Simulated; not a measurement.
Results at the PBE0-D4/def2-TZVP geometry: HOMO energy (ωB97M-V/def2-TZVPP) -9.07 eV; LUMO energy (PBE/def2-TZVPP) -2.08 eV; LUMO energy (B3LYP/def2-TZVPP) -1.36 eV.

Each molecule was computed in one conformer, which needn't be the lowest.

Problem. Which molecule gave them?
A. `CC(C)(C)/N=C/C=N/C(C)(C)C`
B. `O=CCC=O`
C. `CC(C)/C(O)=C/C(=O)C(C)(C)C`
D. `CC(=O)/C=C\O`

Solution. C. The others give `CC(C)(C)/N=C/C=N/C(C)(C)C`: -9.57, -2.22, -1.43; `CC(=O)/C=C\O`: -9.39, -2.34, -1.63; `O=CCC=O`: -10.03, -2.74, -1.91.

B3LYP here is the variant with VWN-RPA as its local correlation; programs differ in this.

Wall-clock times of runs on species here: PBE0-D4/def2-TZVP vibrational analysis (2 runs), 68 s to 5.7 min each. They ran on 2 to 4 threads of AMD EPYC 9R45 (where recorded). Some shared hosts; development build.
